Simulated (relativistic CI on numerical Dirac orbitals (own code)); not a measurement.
## Fl⁵⁸⁺: sensitivity of the levels to the model

Base calculation: Dirac-Coulomb-Breit CI, orbitals from a KLI potential per configuration, a model potential for QED, unscaled Slater integrals.

Configurations in the expansion (outside the closed core [Ar] 3d10): 4s2 4p6 4d10 4f10, 4s2 4p6 4d9 4f11, 4s2 4p6 4d8 4f12, 4s2 4p6 4d10 4f9 5s, 4s2 4p5 4d10 4f11, 4s2 4p6 4d10 4f8 5s2, 4s2 4p6 4d10 4f9 5p, 4s2 4p6 4d10 4f8 5s 5p, 4s2 4p6 4d9 4f10 5s, 4s2 4p4 4d10 4f12, 4s 4p6 4d10 4f11, 4s2 4p5 4d9 4f12, 4p6 4d10 4f12, 4s 4p6 4d9 4f12, 4p6 4d10 4f11 5s, 4p6 4d10 4f11 5p, 4p6 4d10 4f10 5s2. Levels of other configurations are missing.

Variants: (1) P86 correlation estimate; (2) only the first configuration; (3) non-relativistic limit. Shifts of the energy above 4s2 4p6 4d10 4f10 5I_8, in cm⁻¹, for the lowest level and the first level of each name with at least 55 % of one term (blank where a level changes its place among those of its configuration and J or its character, or is not in the variant):

```tsv
Level	Base	Δ(1)	Δ(2)	Δ(3)
4s2 4p6 4d10 4f10 5I_8	0	0	0	0
4s2 4p6 4d10 4f10 3P_0	313087	+4	+13914	-193112
4s2 4p6 4d10 4f10 5I_7	336267	0	-176	-336267
4s2 4p6 4d10 4f10 3L_9	414971	0	-1572	-299984
4s2 4p6 4d10 4f10 3M_10	449422	-1	-2607	-311349
4s2 4p6 4d10 4f10 3P_1	689333	+3	+9714	-569359
4s2 4p6 4d10 4f10 5I_6	699529	0	+913	
4s2 4p6 4d10 4f10 5F_2	758003	+1	+4677	
4s2 4p6 4d10 4f10 3M_9	783130	-1	-2207	-645057
```

At this charge energies of transitions that change n are usually good to better than 1 %, and those within a shell (Δn = 0) to a few per cent.

Ionisation energy from the two ground configurations alone: base 3635.17 eV; P86 correlation estimate 3637.6 eV.

LS names give the leading component of a level, which can be under half, so a name can repeat, a term be missing and a line seem to break the LS rules.

Run times: 4 timed runs behind this took 0.08 to 11 s of wall time each, on one thread (processor not recorded).
